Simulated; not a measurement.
Input:

Input:
```yaml
crystal:
  periodic: [false, false, false]
  atoms:
    - {symbol: O, position_ang: [1.28596004, -0.09783651, -0.16363016]}
    - {symbol: S, position_ang: [-0.17656246, 0.01343296, 0.02246644]}
    - {symbol: F, position_ang: [-0.28649143, 1.89015734, -0.05178868]}
    - {symbol: F, position_ang: [-0.54269534, -1.82707238, 0.15729737]}
basis:
  gaussian:
    orbitals: def2-TZVPD
hamiltonian:
  xc: {name: BHLYP}
total_charge: -1
magnetization: {spin_polarized: true, initial_magnetization: 1}
output: {forces: true}
```

Task: Predict the final energy.

Result: -673.15005 Eh (BHLYP/def2-TZVPD). The basis has 166 functions.
